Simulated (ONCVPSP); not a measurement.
# Pseudopotential generation for Np (Z = 93): ONCV, PBE, scalar-relativistic.

* Element: neptunium (Np)
* Generator: ONCVPSP 4.0.1
* Type: optimised norm-conserving Vanderbilt (ONCV)
* Functional: PBE
* Relativity: scalar-relativistic
* Frozen core: [Xe] 4f14 5d10
* Valence charge: 15
* Reference configuration: 5f4 6s2 6p6 (charge +3)
* Partial waves: 6s: rc 2.55 bohr, ncon 4, nbas 7, qcut 4.4 1/bohr, 2 projectors, debl 3.9 Ha; 6p: rc 2.20 bohr, ncon 4, nbas 8, qcut 6.2 1/bohr, 3 projectors, debl 2.2 Ha; d scattering state at 0.07 Ha: rc 2.25 bohr, ncon 5, nbas 9, qcut 3.9 1/bohr, 2 projectors, debl 2 Ha; 5f: rc 1.20 bohr, ncon 3, nbas 7, qcut 8 1/bohr, 2 projectors, debl 2.9 Ha
* Local potential: polynomial inside 0.95 bohr (lpopt 5, dvloc0 0 Ha)
* Core correction: Teter function, fcfact 5, rcfact 1.45

In the s channel the program set the typed energies aside and used -2.681, 0.050 Ha. In the d channel the program set the typed energies aside and used 0.050, 2.050 Ha.

Results:

```
Ghost test                 : ghosts flagged at negative energy: s at -386.6 eV, p at -139.1 eV, d at -10.6 eV (the flag in d may be a real empty level of the ion); GHOST(+) flags only above 600 eV; a true bound ghost makes a file unfit for plane-wave use
Configuration tests        : 1 of 4 tests not solved or not reliable
rms error of d²Exc/dni dnj : 9.42 mHa without and 2.96 mHa with the model core
```

Generation and tests took about 9.6 s on one core of a shared server CPU.
